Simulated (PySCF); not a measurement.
# Cost of excited-state runs on SMILES C=CC/C(F)=C\[SiH2]C#N, C6H8FNSi

Molfile (atoms numbered from 1):
```
C6H8FNSi
     RDKit          3D

 17 16  0  0  0  0  0  0  0  0999 V2000
   -1.1683    0.4803    1.9902 C   0  0  0  0  0  0  0  0  0  0  0  0
   -1.6418    0.2175    0.7882 C   0  0  0  0  0  0  0  0  0  0  0  0
   -1.2240   -0.9671   -0.0388 C   0  0  0  0  0  0  0  0  0  0  0  0
   -0.4978   -0.4937   -1.2580 C   0  0  0  0  0  0  0  0  0  0  0  0
   -1.3062   -0.3997   -2.3448 F   0  0  0  0  0  0  0  0  0  0  0  0
    0.7743   -0.1409   -1.3765 C   0  0  0  0  0  0  0  0  0  0  0  0
    2.0577   -0.1670   -0.0134 Si  0  0  0  0  0  4  0  0  0  0  0  0
    1.8451    1.3959    0.9933 C   0  0  0  0  0  0  0  0  0  0  0  0
    1.7317    2.3579    1.6047 N   0  0  0  0  0  0  0  0  0  0  0  0
   -1.4782    1.3478    2.5454 H   0  0  0  0  0  0  0  0  0  0  0  0
   -0.4524   -0.1632    2.4747 H   0  0  0  0  0  0  0  0  0  0  0  0
   -2.3600    0.8761    0.3192 H   0  0  0  0  0  0  0  0  0  0  0  0
   -0.5796   -1.6211    0.5490 H   0  0  0  0  0  0  0  0  0  0  0  0
   -2.1091   -1.5237   -0.3583 H   0  0  0  0  0  0  0  0  0  0  0  0
    1.0924    0.2033   -2.3522 H   0  0  0  0  0  0  0  0  0  0  0  0
    1.9075   -1.2830    0.9248 H   0  0  0  0  0  0  0  0  0  0  0  0
    3.4015   -0.1075   -0.5928 H   0  0  0  0  0  0  0  0  0  0  0  0
  1  2  2  0
  2  3  1  0
  3  4  1  0
  4  5  1  0
  4  6  2  0
  6  7  1  0
  7  8  1  0
  8  9  3  0
  1 10  1  0
  1 11  1  0
  2 12  1  0
  3 13  1  0
  3 14  1  0
  6 15  1  0
  7 16  1  0
  7 17  1  0
M  END
```

PySCF with density fitting, on 1 thread of an Arm Neoverse V1, shared host. Command: `OMP_NUM_THREADS=1 python excited_run.py task.json out`

**Question.** How long does this run take, and how much memory?
- vibronic structure, PBE0/def2-SVP; Tamm-Dancoff

**Answer.** 
```tsv
run	level	basis functions	wall time	peak memory (GiB)
vibronic structure	PBE0/def2-SVP	170	43 s	1.1
```
Times from a shared host are rough.
